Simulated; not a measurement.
Problem. Lr17+, 86 electrons, occupied as [Hg] 5f6. All-electron calculation, scalar-relativistic Kohn-Sham, exchange-only LDA, spin-polarised, spherical densities, point nucleus; open shells are filled with parallel spins first (spin-orbit coupling, left out, can overturn this in heavy ions). Program: a radial shooting solver on a logarithmic mesh with Libxc functionals. Some entries of the table are withheld. Estimate them.

orbital  occ.  eigenvalue (hartree)  <r> (bohr)
1s down     1             -5681.285     0.01138
1s up       1             -5681.285     0.01138
2s up       1             -1122.208     0.04779
2s down     1             -1122.204     0.04779
2p up       3             -888.5954     0.04635
2p down     3             -888.5920     0.04635
3s up       1             -302.8629      0.1239
3s down     1             -302.8079      0.1239
3p up       3             -239.7289      0.1312
3p down     3             -239.6703      0.1312
3d up       5             -195.0113      0.1202
3d down     5             -194.9630      0.1202
4s up       1             -91.47202      0.2652
4s down     1             -91.43162      0.2653
4p up       3             -70.96347      0.2916
4p down     3             -70.92520      0.2915
4d up       5             -53.92477      0.3009
4d down     5             -53.88199      0.3008
4f up       7             -37.05709      0.2888
4f down     7             -36.99861      0.2887
5s up       1             -31.16453      0.5296
5s down     1             -30.99446      0.5284
5p up       3             -24.39033      0.5994
5p down     3             -24.18633      0.5981
5d up       5             -18.26442      0.6715
5d down     5             -18.04205      0.6704
6s up       1             -13.74448         (1)
6s down     1             -13.54499         (2)
5f up       6             -12.37372      0.7810
5f down     0             -12.14579      0.7819
6p up       0             -11.43225       1.143
6p down     0             -11.26453       1.151
7s up       0                   (3)       1.682
7s down     0                   (4)       1.694

Solution. 
(1) 6s up <r> (bohr): 1.007
(2) 6s down <r> (bohr): 1.011
(3) 7s up eigenvalue (hartree): -7.80963
(4) 7s down eigenvalue (hartree): -7.73198

Timing: the run behind this took 0.37 s of wall time on one thread (processor not recorded).
